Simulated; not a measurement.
One change: `O[SiH]1[CH2][AlH]1` becomes `[SiH3][SiH]1[CH2][AlH]1`.

PBE0-D4/def2-TZVP geometries, multiplicity 1. Each molecule was computed in one conformer, which needn't be the lowest.

| property | `O[SiH]1[CH2][AlH]1` |
| --- | --- |
| HOMO energy (B3LYP/def2-TZVPP) / eV | -5.72 |
| HOMO energy (PBE0/def2-TZVPP) / eV | -5.89 |
| HOMO–LUMO gap (PBE0/def2-TZVPP) / eV | 4.12 |
| zero-point energy (PBE0-D4/def2-TZVP) / kJ/mol | 140.9 |
| HOMO–LUMO gap (B3LYP/def2-TZVPP) / eV | 3.78 |
| HOMO–LUMO gap (ωB97M-V/def2-TZVPP) / eV | 7.74 |

Give the same properties after the change, and the shifts. (Best estimate.)

Computed: 
```
                                      property  `[SiH3][SiH]1[CH2][AlH]1`  shift
           HOMO energy (B3LYP/def2-TZVPP) / eV                      -5.86  -0.14
            HOMO energy (PBE0/def2-TZVPP) / eV                      -6.04  -0.15
          HOMO–LUMO gap (PBE0/def2-TZVPP) / eV                       4.10  -0.02
zero-point energy (PBE0-D4/def2-TZVP) / kJ/mol                      170.6   29.7
         HOMO–LUMO gap (B3LYP/def2-TZVPP) / eV                       3.76  -0.02
       HOMO–LUMO gap (ωB97M-V/def2-TZVPP) / eV                       7.67  -0.07
```

The zero-point energy changes by 29.7 kJ/mol with +6 modes.

B3LYP here is the variant with VWN-RPA as its local correlation; programs differ in this.

Wall times of runs on species here (9 to 11 atoms): PBE0-D4/def2-TZVPP single point (2 runs), 3.4 to 5.5 s each; B97M-V/def2-TZVPP single point (2 runs), 7.5 to 14 s each; PBE0-D4/def2-TZVP relaxation (2 runs), 36 to 83 s each; PBE0-D4/def2-TZVP vibrational analysis (2 runs), 1.7 to 3.8 min each. They ran on 2 threads of AMD EPYC 7B13 or Intel Xeon Platinum 8488C. The hosts were shared, and the program was a development build.
